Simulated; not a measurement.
Species: Db I. Configuration: [Rn] 5f14 6d3 7s2 (the NIST ground configuration).

All-electron calculation, Dirac Kohn-Sham, OLYP, spin-unpolarised, spherical densities, point nucleus; open shells are shared between the two j in proportion to 2j + 1. Program: a radial shooting solver on a logarithmic mesh with Libxc functionals.

Energy parts (hartree):
| part | energy |
|---|---|
| total | -39804.8913 |
| kinetic | 53918.5152 |
| electron-nucleus | -107588.7137 |
| Hartree | 14496.0222 |
| exchange-correlation | -630.7150 |

Orbitals (lengths in bohr, moments of r in powers of bohr):
orbital  occ.  eigenvalue (hartree)       <r^4>   <1/r>  small-component weight
1s1/2       2             -5946.019   9.205e-08   162.0                1.76e-01
2s1/2       2             -1171.953  0.00001157   42.32                4.28e-02
2p1/2       2             -1133.425   6.330e-06   42.03                4.29e-02
2p3/2       4             -854.4551  0.00001576   26.61                3.38e-02
3s1/2       2             -307.8804   0.0004137   15.02                1.49e-02
3p1/2       2             -290.6551   0.0003426   14.86                1.49e-02
3p3/2       4             -224.1571   0.0006622   10.75                1.22e-02
3d3/2       4             -198.9372   0.0004043   10.65                1.21e-02
3d5/2       6             -186.7310   0.0004817   9.963                1.15e-02
4s1/2       2             -84.42157    0.007918   6.411                5.69e-03
4p1/2       2             -76.43067    0.007817   6.277                5.58e-03
4p3/2       4             -57.97141     0.01390   4.873                4.54e-03
4d3/2       4             -45.95081     0.01353   4.705                4.32e-03
4d5/2       6             -42.78919     0.01565   4.461                4.09e-03
4f5/2       6             -26.94292     0.01368   4.236                3.75e-03
4f7/2       8             -26.03900     0.01465   4.145                3.65e-03
5s1/2       2             -20.24243      0.1225   2.932                2.06e-03
5p1/2       2             -16.86412      0.1389   2.810                1.94e-03
5p3/2       4             -11.86423      0.2505   2.265                1.53e-03
5d3/2       4              -7.07003      0.3626   2.051                1.30e-03
5d5/2       6              -6.34389      0.4277   1.949                1.21e-03
5f5/2       6              -0.92729       1.687   1.488                7.49e-04
5f7/2       8              -0.80407       1.948   1.445                7.13e-04
6s1/2       2              -3.08726       2.701   1.236                5.28e-04
6p1/2       2              -2.02106       4.109   1.110                4.35e-04
6p3/2       4              -1.17932       9.453  0.8729                2.90e-04
6d3/2     1.2              -0.12703       106.3  0.5492                1.12e-04
6d5/2     1.8              -0.08468       194.8  0.4931                9.00e-05
7s1/2       2              -0.22584       201.0  0.4061                6.11e-05
7p1/2       0              -0.07111        1086  0.2853                2.81e-05
7p3/2       0              -0.03478        4041  0.1988                1.25e-05

The highest occupied level is 6d5/2 at -2.304 eV. For comparison, the ionisation energy in NIST's Atomic Spectra Database is 6.8 eV (theoretical). In exact Kohn-Sham theory the highest level is minus the ionisation energy, but local and semilocal functionals leave it too shallow, through self-interaction and a potential that decays too fast; potentials with the right tail come closer.

Beside tabulated values, note that spin-unpolarised runs miss the spin-polarisation part of the exchange energy of open shells.

The run behind this took 0.27 s (wall time) on one thread (processor not recorded).
